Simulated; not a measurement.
All-electron atom: Ni I in [Ar] 3d8 4s2. Calculated with a radial shooting solver on a logarithmic mesh with Libxc functionals: Dirac Kohn-Sham, PBEsol, spin-unpolarised, spherical densities, finite nucleus; open shells fill j = l - 1/2 first; Fermi nuclear charge, rms radius 3.7757 fm.

Radial electron density D(r) = 4 pi r^2 rho(r):

r (bohr),D(r) (e/bohr)
0.00276,1.382
0.003188,1.788
0.003682,2.306
0.004252,2.961
0.00491,3.784
0.005671,4.807
0.006549,6.067
0.007564,7.599
0.008735,9.435
0.01009,11.60
0.01165,14.09
0.01346,16.90
0.01554,19.95
0.01795,23.14
0.02073,26.32
0.02394,29.25
0.02764,31.69
0.03192,33.37
0.03687,34.08
0.04258,33.71
0.04917,32.37
0.05679,30.41
0.06559,28.40
0.07574,27.05
0.08748,27.02
0.101,28.63
0.1167,31.63
0.1347,35.14
0.1556,37.80
0.1797,38.29
0.2075,35.85
0.2397,30.81
0.2768,24.60
0.3197,19.23
0.3692,16.32
0.4264,16.29
0.4924,18.11
0.5687,19.97
0.6568,20.29
0.7585,18.49
0.876,15.11
1.012,11.18
1.168,7.656
1.349,5.038
1.558,3.345
1.8,2.339
2.078,1.733
2.4,1.317
2.772,0.9773
3.201,0.6798
3.697,0.4296
4.27,0.2410
4.931,0.1184
5.695,0.05017
6.577,0.01796
7.596,0.005269
8.772,0.001229
10.13,0.0002215

D(r) has 3 maxima, at r = 0.0378, 0.171, 0.626 bohr, and minima at 0.0814, 0.397 bohr, inside which lie 2.11, 10.79 electrons.

The run behind this took 0.16 s on one thread (processor not recorded).
